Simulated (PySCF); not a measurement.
Identify the unknown among the candidates.

All candidates are C4H10Se.

- UV, first state: lowest singlet excitation: 4.84 eV (256 nm, f = 0.000) [TDDFT wB97X-D/def2-SVPD]
- UV, strongest line: among the 6 lowest singlet transitions: S4 at 6.64 eV (187 nm, f = 0.043) [TDDFT wB97X-D/def2-SVPD]
- Rotational structure: rotational constants A, B, C: 6.933, 1.447, 1.286 GHz [PBE0-D3(BJ)/def2-SVP]
- Polarisability: 80.1 au [wB97X-D/def2-SVPD]
- Dipole: 1.70 D [wB97X-D/def2-SVPD]

Gas-phase values; electronic properties from PySCF, density fitting. Levels stand in brackets. Geometry: PBE0-D3(BJ)/def2-SVP, one conformer, isolated molecule. The calculation is non-relativistic and has no spin–orbit coupling, an omission that weighs most on selenium.

**Question.** Which candidate is it?
A. `CCC[Se]C`
B. `CC[C@@H](C)[SeH]`
C. `CC(C)(C)[SeH]`

**Answer.** A. It is `CCC[Se]C`. Numbering: `[CH3:1][CH2:2][CH2:3][Se:4][CH3:5]`. The optimised geometry has point group C1 and is an asymmetric top.

The others, at the same levels:
- `CC[C@@H](C)[SeH]` fails: its computed strongest line among the 6 lowest singlet transitions is S5 at 7.29 eV (170 nm, f = 0.087) (against S4 at 6.64 eV), rotational constant A is 3.748 GHz (against 6.933 GHz) and smallest rotational constant is 1.500 GHz (against 1.286 GHz).
- `CC(C)(C)[SeH]` fails: its computed strongest line among the 6 lowest singlet transitions is S5 at 7.25 eV (171 nm, f = 0.082) (against S4 at 6.64 eV), rotational constant A is 4.476 GHz (against 6.933 GHz) and smallest rotational constant is 1.981 GHz (against 1.286 GHz).

Each candidate is one conformer, not necessarily the lowest. Dipoles, sizes and rotational constants follow the conformer. The torsions of the flexible species, by atom-mapped SMILES:
- `[CH3:1][CH2:2][CH2:3][Se:4][CH3:5]`: C1–C2–C3–Se4 179°, C2–C3–Se4–C5 70°
- `[CH3:1][CH2:2][C@@H:3]([CH3:4])[SeH:5]`: C1–C2–C3–C4 175°, H–Se5–C3–C2 -171°
- `[CH3:1][C:2]([CH3:3])([CH3:4])[SeH:5]`: H–Se5–C2–C1 61°

Wall times with 15 atoms in the input: PBE0-D3(BJ)/def2-SVP geometry optimisation (3 runs), 30 to 93 s each; TDDFT wB97X-D/def2-SVPD (3 runs), 35 s to 1.9 min each. They ran on one thread (processor not recorded). Each time covers all that its run computed.
